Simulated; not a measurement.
Ra60+, 28 electrons, occupied as [Ar] 3d10.

Method: scalar-relativistic Kohn-Sham, PBE, spin-polarised, spherical densities, finite nucleus; Fermi nuclear charge, rms radius 5.7211 fm; computed with a radial shooting solver on a logarithmic mesh with Libxc functionals.

Energy parts (Ry):
| part | energy |
|---|---|
| total | -43803.1798 |
| kinetic | 51376.4767 |
| electron-nucleus | -101426.3064 |
| Hartree | 6839.0581 |
| exchange-correlation | -592.4082 |

Orbitals (lengths in bohr, moments of r in powers of bohr; <r^-3> diverges for s and p1/2):
orbital  occ.  eigenvalue (Ry)      <r>  <r^-3>       <r^4>  <1/r>
1s          2        -7924.340  0.01456       -   2.472e-07  113.5
2s          2        -1672.057  0.06106       -  0.00003420  26.79
2p          6        -1451.899  0.05621   39650  0.00002973  22.89
3s          2        -599.6601   0.1547       -    0.001112  10.12
3p          6        -537.0238   0.1567    9961    0.001243  9.022
3d         10        -481.7850   0.1413    1160   0.0009105  8.412

The highest occupied level is 3d at -6555.0 eV. The density falls to 0.001 e/bohr^3 at r = 0.54 bohr. Summed over all electrons, <r^2> = 0.4899 bohr^2, which gives a Langevin (diamagnetic) susceptibility term of -0.388 x 10^-6 cm^3/mol. The electron density at the nucleus is 4.811e+06 e/bohr^3 (large components only).

Timing: the run behind this took 0.14 s of wall time on one thread (processor not recorded).
